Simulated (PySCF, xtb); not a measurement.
ethynylcyclobutane (C6H8), SMILES C#CC1CCC1.

Harmonic wavenumbers (cm⁻¹) from GFN2-xTB run with xtb at its own minimum, in rising order: 75, 160, 207, 447, 453, 629, 661, 670, 799, 820, 892, 985, 1035, 1039, 1064, 1101, 1123, 1185, 1191, 1209, 1245, 1247, 1260, 1308, 1472, 1472, 1493, 2285, 2945, 2998, 3006, 3014, 3018, 3023, 3025, 3397.

**Question.** What does B3LYP-D3(BJ)/def2-SVP run with PySCF give at its own minimum? (Estimate from the structure and the level; the computed values follow.)

**Answer.** 122, 175, 252, 516, 516, 593, 684, 694, 752, 790, 890, 942, 953, 970, 1034, 1090, 1117, 1199, 1227, 1238, 1249, 1269, 1275, 1354, 1453, 1459, 1487, 2223, 3044, 3058, 3063, 3067, 3112, 3127, 3133, 3472. Paired by order, the mean absolute difference is 43 cm⁻¹ and the zero-point energies are 74.3 and 75.2 kcal/mol.
